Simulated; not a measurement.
Reaction (cleavage of the Si–Al bond): `FC[SiH2][AlH][Cl]` + NH₃ → `N[SiH2]CF` + `[AlH2][Cl]`

Calculated with an electronic-structure code (gas phase, PBE0-D4/def2-TZVP geometries, no zero-point term in ΔE). CBS: MP2 limit from def2 TZ/QZ plus the TZ coupled-cluster correction, frozen cores. This one scheme is used for every species. Functionals use def2-TZVPP. B3LYP here is the variant with VWN-RPA as its local correlation; programs differ in this. Each species was taken in one conformer, which may not be the lowest. Close contacts that the SMILES don't draw, and that count in the energies: Al···F 2.02 Å in `FC[SiH2][AlH][Cl]`.

(1) Is it downhill or uphill in electronic energy at CCSD(T)/CBS, and by how much? (Estimate.)

(2) What do these levels give: r2SCAN-D4, PBE0-D4, ωB97M-V, B2PLYP, PBE, B3LYP, MP2/def2-TZVPP, CCSD(T)/def2-TZVPP, HF/def2-QZVPP, MP2/def2-QZVPP, SCS-MP2/def2-QZVPP, HF/CBS(def2)? (Estimate.)

Largest T1 diagnostic among the species: 0.012.

## Answers

(1) The program gave: Downhill: ΔE = -0.16 eV.

(2) The program gave: r2SCAN-D4 -0.11, PBE0-D4 -0.09, ωB97M-V -0.20, B2PLYP -0.26, PBE -0.05, B3LYP -0.28, MP2/def2-TZVPP -0.24, CCSD(T)/def2-TZVPP -0.17, HF/def2-QZVPP -0.53, MP2/def2-QZVPP -0.24, SCS-MP2/def2-QZVPP -0.30, HF/CBS(def2) -0.53 eV.

The D4 term adds +0.06 eV with B3LYP and +0.04 eV with PBE0; it sums over pairs of atoms, weighted by their polarisabilities, and B3LYP, whose exchange is more repulsive, gets the larger term. From PBE to PBE0 (25 % exact exchange), in def2-TZVPP and without D4, ΔE moves by −0.07 eV. In def2-TZVPP, CCSD(T) changes the Hartree–Fock value by +0.36 eV (the triples alone add +0.06 eV) and MP2 changes it by +0.28 eV.

Wall-clock times of runs on species here (4 to 10 atoms): B97M-V/def2-TZVPP single point (3 runs), 1.2 to 12 s each; wB97M-V/def2-TZVPP single point (4 runs), 1.8 to 12 s each; PBE0-D4/def2-TZVP vibrational analysis (3 runs), 2.9 s to 2.2 min each; CCSD(T)/def2-TZVPP single point (4 runs), 0.85 s to 1.9 min each. They ran on 2 to 4 threads of various AMD EPYC and Arm Neoverse processors. The hosts were shared, and the program was a development build.
